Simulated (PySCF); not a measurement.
Simulated C 1s region for Ga(NCMe)Cl3 (`CC#[N]->[Ga]([Cl])([Cl])[Cl]`), binding energy against the vacuum level.

Every computed line was given a Gaussian of 0.5 eV full width at half maximum and an area set by the number of equivalent atoms; the highest printed point is 100. The calculation used PySCF 2.14.0, delta-SCF UKS SCAN, pcX-2 on the ionised atom, pcseg-1 elsewhere, spin-free X2C.

```json
{"binding energy (eV)": "293.3", "intensity": "0"}
{"binding energy (eV)": "293.4", "intensity": "1"}
{"binding energy (eV)": "293.5", "intensity": "3"}
{"binding energy (eV)": "293.6", "intensity": "9"}
{"binding energy (eV)": "293.7", "intensity": "21"}
{"binding energy (eV)": "293.8", "intensity": "41"}
{"binding energy (eV)": "293.9", "intensity": "64"}
{"binding energy (eV)": "294.0", "intensity": "84"}
{"binding energy (eV)": "294.1", "intensity": "96"}
{"binding energy (eV)": "294.2", "intensity": "100"}
{"binding energy (eV)": "294.3", "intensity": "97"}
{"binding energy (eV)": "294.4", "intensity": "87"}
{"binding energy (eV)": "294.5", "intensity": "68"}
{"binding energy (eV)": "294.6", "intensity": "45"}
{"binding energy (eV)": "294.7", "intensity": "25"}
{"binding energy (eV)": "294.8", "intensity": "11"}
{"binding energy (eV)": "294.9", "intensity": "4"}
{"binding energy (eV)": "295.0", "intensity": "1"}
{"binding energy (eV)": "295.1", "intensity": "0"}
```

Count the maxima, the lines and the sites behind this envelope.

The curve has 1 maximum (at 294.2 eV). Under it lie 2 lines from 2 inequivalent carbon sites. At this width some lines have no maximum of their own.

Decompose the envelope and assign each component. Bonds: Ga1–N2, Ga1–Cl8, Ga1–Cl9, Ga1–Cl10, N2–C3, C3–C4. Hydrogens: H5, H6, H7 on C4.

| position (eV) | relative area | line | atoms | environment |
| --- | --- | --- | --- | --- |
| 294.03 | 1 | C 1s | C4 | carbon bonded to C and 3 H |
| 294.39 | 1 | C 1s | C3 | carbon bonded to C and N |

What are the centre and the root-mean-square width of the whole band?

The area-weighted mean of the lines is 294.21 eV. Their own spread about it is 0.18 eV (rms) and each Gaussian has σ = 0.5/2.355 = 0.21 eV; the variances add, which gives 0.28 eV.

Above which line width would these two lines show one maximum?

Two equal Gaussians merge once their distance is under 2σ = FWHM/1.177. With 0.36 eV between them that is a full width over 0.42 eV.

The listed C 1s values span 0.36 eV, from C4 (bonded to C and 3 H) to C3 (bonded to N and C).

No satellites, vibrations or lifetime broadening are included. The unrestricted hole states depart most from a pure doublet (⟨S²⟩ = 0.75; over 0.85 named) for C 1s of C3 (0.87), which makes this value less certain. Geometry: PBE0-D3(BJ)/def2-SVP; no solvent, vibrations or thermal averaging.

The PySCF run behind this (10 atoms in its input) took 43 s (wall time) on one thread of Arm Neoverse V1, with a peak memory of 0.62 GiB. The host was shared with other jobs, which can slow a run.
